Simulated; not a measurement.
Program: an electronic-structure code.

Input file:

```yaml
crystal:
  periodic: [false, false, false]
  atoms:
    - { symbol: C, position_ang: [-0.102565, -1.634148, 0.853026] }
    - { symbol: O, position_ang: [-0.479426, -0.253367, 0.486762] }
    - { symbol: B, position_ang: [0.20074, 0.362855, -0.507033] }
    - { symbol: B, position_ang: [-0.199892, 1.958743, -0.874192] }
    - { symbol: F, position_ang: [-1.090018, 2.372231, -1.738792] }
    - { symbol: Cl, position_ang: [0.750171, 3.275619, -0.016837] }
    - { symbol: H, position_ang: [0.206287, -1.63872, 1.917822] }
    - { symbol: H, position_ang: [0.722938, -2.023765, 0.225004] }
    - { symbol: H, position_ang: [-0.996108, -2.280265, 0.737545] }
    - { symbol: H, position_ang: [1.070871, -0.190482, -1.080505] }
magnetization:
  spin_polarized: true
  initial_magnetization: 1
basis:
  gaussian: { orbitals: STO-3G }
hamiltonian:
  xc: b3lyp
  dispersion: d4
neb:
  order_check: false
  images: 9
  f_tol: 0.05
  max_iterations: 8
  final_atoms:
    - { symbol: C, position_ang: [0.3074305, -1.29242698, 0.73746731] }
    - { symbol: O, position_ang: [-1.00402306, -0.69552885, 0.40520606] }
    - { symbol: B, position_ang: [-1.06273517, 0.44285389, -0.32400679] }
    - { symbol: B, position_ang: [0.23422323, 1.35418098, -0.91028739] }
    - { symbol: F, position_ang: [0.44321891, 1.67208447, -2.16113759] }
    - { symbol: Cl, position_ang: [1.45348026, 2.03717264, 0.28964291] }
    - { symbol: H, position_ang: [0.22517376, -1.72866176, 1.75229021] }
    - { symbol: H, position_ang: [1.12470847, -0.54454724, 0.72220702] }
    - { symbol: H, position_ang: [0.52745358, -2.10503187, 0.01559354] }
    - { symbol: H, position_ang: [-2.16593248, 0.80860572, -0.52417526] }
  initial_path:
    images:
      - { positions_ang: [[-0.102565, -1.634148, 0.853026], [-0.479426, -0.253367, 0.486762], [0.20074, 0.362855, -0.507033], [-0.199892, 1.958743, -0.874192], [-1.090018, 2.372231, -1.738792], [0.750171, 3.275619, -0.016837], [0.206287, -1.63872, 1.917822], [0.722938, -2.023765, 0.225004], [-0.996108, -2.280265, 0.737545], [1.070871, -0.190482, -1.080505]] }
      - { positions_ang: [[-0.05231488, -1.61377716, 0.86499125], [-0.36833582, -0.22894848, 0.56687285], [0.13240155, 0.35746358, -0.50856512], [-0.1612748, 1.94812061, -0.8763999], [-0.9193663, 2.36777482, -1.8438902], [0.63433488, 3.26186092, 0.07550783], [0.21752561, -1.68555202, 1.92007778], [0.76736281, -1.99687739, 0.23396915], [-0.97807652, -2.21469892, 0.70336537], [0.81074148, -0.24666496, -1.13312899]] }
      - { positions_ang: [[-0.00206477, -1.59340631, 0.8769565], [-0.25724564, -0.20452997, 0.64698369], [0.0640631, 0.35207216, -0.51009725], [-0.1226576, 1.93749821, -0.8786078], [-0.7487146, 2.36331864, -1.9489884], [0.51849876, 3.24810284, 0.16785265], [0.22876423, -1.73238403, 1.92233355], [0.81178761, -1.96998978, 0.24293429], [-0.96004505, -2.14913285, 0.66918575], [0.55061196, -0.30284792, -1.18575299]] }
      - { positions_ang: [[0.04818535, -1.57303547, 0.88892175], [-0.14615545, -0.18011145, 0.72709454], [-0.00427536, 0.34668074, -0.51162937], [-0.08404041, 1.92687582, -0.8808157], [-0.5780629, 2.35886246, -2.05408661], [0.40266264, 3.23434476, 0.26019748], [0.24000284, -1.77921605, 1.92458933], [0.85621242, -1.94310217, 0.25189944], [-0.94201357, -2.08356677, 0.63500612], [0.29048243, -0.35903088, -1.23837698]] }
      - { positions_ang: [[0.09843547, -1.55266462, 0.90088701], [-0.03506527, -0.15569294, 0.80720538], [-0.07261381, 0.34128932, -0.5131615], [-0.04542321, 1.91625343, -0.8830236], [-0.4074112, 2.35440628, -2.15918481], [0.28682652, 3.22058668, 0.35254231], [0.25124146, -1.82604806, 1.92684511], [0.90063723, -1.91621456, 0.26086458], [-0.92398209, -2.01800069, 0.6008265], [0.03035291, -0.41521384, -1.29100098]] }
      - { positions_ang: [[0.14868558, -1.53229378, 0.91285226], [0.07602491, -0.13127442, 0.88731623], [-0.14095226, 0.3358979, -0.51469362], [-0.00680601, 1.90563104, -0.8852315], [-0.2367595, 2.34995011, -2.26428301], [0.1709904, 3.2068286, 0.44488713], [0.26248007, -1.87288008, 1.92910088], [0.94506203, -1.88932695, 0.26982973], [-0.90595062, -1.95243462, 0.56664687], [-0.22977661, -0.4713968, -1.34362497]] }
      - { positions_ang: [[0.18043457, -1.48432042, 0.87777527], [-0.13998468, -0.24412531, 0.79089419], [-0.32530884, 0.3572891, -0.47655626], [0.04139984, 1.79534102, -0.89024268], [-0.10076382, 2.21437698, -2.24365393], [0.42748837, 2.97289741, 0.41383829], [0.25501881, -1.84403642, 1.89373875], [0.98099132, -1.62037101, 0.36030519], [-0.61926978, -1.98295407, 0.4564362], [-0.61700778, -0.2153963, -1.17973503]] }
      - { positions_ang: [[0.21218355, -1.43634706, 0.84269828], [-0.35599428, -0.35697619, 0.69447216], [-0.50966542, 0.3786803, -0.43841889], [0.08960569, 1.68505101, -0.89525386], [0.03523186, 2.07880385, -2.22302484], [0.68398635, 2.73896622, 0.38278944], [0.24755754, -1.81519275, 1.85837661], [1.01692061, -1.35141507, 0.45078064], [-0.33258894, -2.01347352, 0.34622554], [-1.00423896, 0.04060421, -1.01584509]] }
      - { positions_ang: [[0.24393254, -1.3883737, 0.80762129], [-0.57200387, -0.46982708, 0.59805013], [-0.694022, 0.40007149, -0.40028152], [0.13781153, 1.574761, -0.90026504], [0.17122755, 1.94323072, -2.20239576], [0.94048432, 2.50503503, 0.3517406], [0.24009628, -1.78634909, 1.82301448], [1.05284989, -1.08245912, 0.5412561], [-0.0459081, -2.04399297, 0.23601487], [-1.39147013, 0.29660471, -0.85195515]] }
      - { positions_ang: [[0.27568152, -1.34040034, 0.7725443], [-0.78801347, -0.58267796, 0.50162809], [-0.87837858, 0.42146269, -0.36214416], [0.18601738, 1.46447099, -0.90527621], [0.30722323, 1.8076576, -2.18176667], [1.19698229, 2.27110383, 0.32069175], [0.23263502, -1.75750543, 1.78765235], [1.08877918, -0.81350318, 0.63173156], [0.24077274, -2.07451242, 0.1258042], [-1.7787013, 0.55260522, -0.68806521]] }
      - { positions_ang: [[0.3074305, -1.29242698, 0.73746731], [-1.00402306, -0.69552885, 0.40520606], [-1.06273517, 0.44285389, -0.32400679], [0.23422323, 1.35418098, -0.91028739], [0.44321891, 1.67208447, -2.16113759], [1.45348026, 2.03717264, 0.28964291], [0.22517376, -1.72866176, 1.75229021], [1.12470847, -0.54454724, 0.72220702], [0.52745358, -2.10503187, 0.01559354], [-2.16593248, 0.80860572, -0.52417526]] }
```

Launched with:

```bash
$ dft run input.yaml --threads 1 --pin off --max-ram 2048MiB --backend cpu --events-out ev --progress --plain --runs-dir out
```

**Question.** What happens when this is run?

**Answer.** The input was rejected before any iteration.

```
Error: a molecule whose nuclei and cores have a total charge of 54 cannot have a net charge of 0 together with 1 unpaired electrons
```

The B3LYP-D4/STO-3G path search behind this (10 atoms in its input) lasted 0.06 s of wall time on one thread of Intel Xeon at 2.5 GHz (Skylake/Cascade Lake). The host was shared, so the time is rough. The program was a development build.
